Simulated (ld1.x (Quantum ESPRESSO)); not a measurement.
## Scattering properties, TM semilocal potential for K

* Element: K
* Generator: ld1.x (Quantum ESPRESSO) 7.5
* Type: norm-conserving Troullier–Martins (semilocal form)
* Functional: LDA (PZ)
* Relativity: scalar-relativistic
* Frozen core: [Ar]
* Valence charge: 1
* Reference configuration: 3d1 4s0 4p0
* Partial waves: 4s (bound, empty): rc 3.60 bohr; 4p (bound, empty): rc 4.20 bohr; 3d (bound): rc 4.20 bohr
* Local potential: the d channel
* Core correction: none

The phase is arctan(r·u′/u) with u = r·R(r), unwrapped; energies in Ry, scanned from -2 to 5 Ry. A pole is an energy at which the radial function vanishes at the test radius. The pseudo phase is shifted by a multiple of π to meet the all-electron one at the reference energy, and phase errors are pseudo minus all-electron; the curves can meet again beyond the range given. Levels narrower than the energy grid can be missing from the lists of poles. n/a: not evaluated, since a narrow level or a reset projector energy made the automatic matching unsafe.

**Question.** For each channel, where are the poles, and over which energies does the pseudopotential scatter like the atom?

**Answer.**

```csv
channel,radius (bohr),reference energy (Ry),"poles, all-electron","poles, pseudo",unbroken range about the reference energy with phases within 0.05 rad,phase error 1 Ry above the reference energy (rad)
s,4.54,-0.23,"0.28, 2.88","0.27, 2.18, 4.54",below 0.8,-0.040
p,4.54,-0.11,"0.71, 3.37","0.64, 2.61",n/a,n/a
d,4.54,-0.05,"0.16, 1.56, 4.12","0.19, 2.24",below 0.2,+1.300
```

Phases in the s channel:

```csv
E (Ry),all-electron,pseudo
-2.00,1.399,1.398
-1.76,1.384,1.383
-1.52,1.365,1.364
-1.28,1.339,1.338
-1.04,1.298,1.298
-0.80,1.228,1.227
-0.56,1.062,1.061
-0.32,0.304,0.303
-0.08,-1.194,-1.196
0.16,-1.502,-1.507
0.40,-1.621,-1.631
0.64,-1.709,-1.732
0.88,-1.813,-1.883
1.12,-2.016,-2.387
1.36,-2.769,-4.061
1.60,-4.097,-4.491
1.84,-4.443,-4.619
2.08,-4.564,-4.688
2.32,-4.628,-4.743
2.56,-4.671,-4.800
2.80,-4.703,-4.887
3.04,-4.731,-5.124
3.28,-4.758,-6.770
3.52,-4.788,-7.577
3.76,-4.825,-7.719
4.00,-4.880,-7.781
4.24,-4.983,-7.819
4.48,-5.278,-7.848
4.72,-6.654,-7.873
4.96,-7.465,-7.900
```

Time and hardware: the calculation behind this took 1.3 s of wall time on one thread (processor not recorded).
